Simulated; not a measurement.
## Match the barriers

Saddle point of C₂H₇AlO₂, singlet (C₂H₇AlO₂ ([CH3][O][Al]([CH3])[OH]) → C₂H₅AlO ([CH3][Al]1[CH2][O]1) + H₂O (still joined by a long Al–O bond); bonds formed: Al1–C4, O2–H5; bonds broken: C4–H5; bonds weakened to dative contacts: Al1–O2), PBE0-D4/def2-TZVP structure:

```tsv
atom	x (Å)	y (Å)	z (Å)
Al1	-0.2015	-0.1728	-0.1099
O2	1.6409	-0.1515	-0.5884
O3	-0.9574	1.0695	-1.0192
C4	-0.0600	1.8026	-0.1054
H5	1.3400	0.8616	-0.2487
C6	-0.8028	-1.7858	0.7648
H7	1.9012	-0.1459	-1.5162
H8	0.5317	2.5447	-0.6562
H9	-0.6151	2.3360	0.6721
H10	-0.1301	-2.0798	1.5737
H11	-0.8412	-2.6167	0.0536
H12	-1.8056	-1.6622	1.1800
```

Program: an electronic-structure code. Basis: def2-TZVPP, with def2-QZVPP for the basis limit. Cores are frozen in the correlated methods. Extrapolation: Hartree–Fock as exp(−7.88 √X), correlation as X^−2.97. Four methods, as single points on the PBE0-D4 structures, gave these electronic barriers from the start structure: 57.79, 67.54, 78.01, 88.93 kcal/mol.

Task: The methods were, in alphabetical order, BHLYP-D4, HF, PBE0-D4, SPW92. Which gave which? (A judgement: the text doesn't fix the answer.)

Result: By the calculation: SPW92 57.79; PBE0-D4 67.54; BHLYP-D4 78.01; HF 88.93 kcal/mol. For comparison, CCSD(T) at an estimated basis limit (MP2 extrapolated from triple and quadruple zeta, plus CCSD(T) − MP2 in triple zeta) gives 71.91 kcal/mol.

No T1 diagnostic of these runs exceeds 0.014.

Labels in which every atom is bracketed show which atoms are joined, not bond orders.

For scale, one of the runs: CCSD(T)/def2-TZVPP, 264 basis functions, launched by `dft run in.yaml --threads 8 --pin off --events-out ev --progress --plain --max-ram 19148MiB`. Time: 24 s of wall clock on 8 CPU threads of an Intel Xeon 6975P-C; the host was shared. Peak host memory: 7.1 GiB.
